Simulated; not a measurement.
Species: Fr74+. Configuration: [Ne] 3s2 3p1. Calculated with a radial shooting solver on a logarithmic mesh with Libxc functionals: scalar-relativistic Kohn-Sham, r2SCAN, spin-polarised, spherical densities, finite nucleus; open shells are filled with parallel spins first (spin-orbit coupling, left out, can overturn this in heavy ions); meta-GGA in the generalised Kohn-Sham scheme; Fermi nuclear charge, rms radius 5.6951 fm.

Normalised radial functions P(r) = r R(r), r in bohr:

| r | 3p down |
|---|---|
| 0.001097 | 0.0220 |
| 0.001511 | 0.0369 |
| 0.002081 | 0.0617 |
| 0.002865 | 0.1029 |
| 0.003977 | 0.1723 |
| 0.005477 | 0.2815 |
| 0.007543 | 0.4504 |
| 0.01039 | 0.6982 |
| 0.01431 | 1.0312 |
| 0.0197 | 1.4152 |
| 0.02713 | 1.7307 |
| 0.03736 | 1.7370 |
| 0.05145 | 1.1222 |
| 0.07085 | -0.2472 |
| 0.09836 | -1.9669 |
| 0.1355 | -2.8782 |
| 0.1865 | -2.3236 |
| 0.2569 | -1.0288 |
| 0.3538 | -0.2157 |
| 0.4872 | -0.0169 |

3p down (empty): eigenvalue -9401.3 eV, 1 radial node at r = 0.0675 bohr, <r> = 0.149 bohr, 90 % of the charge inside 0.220 bohr.

Cost: the run behind this took 0.1 s of wall time on one thread (processor not recorded).
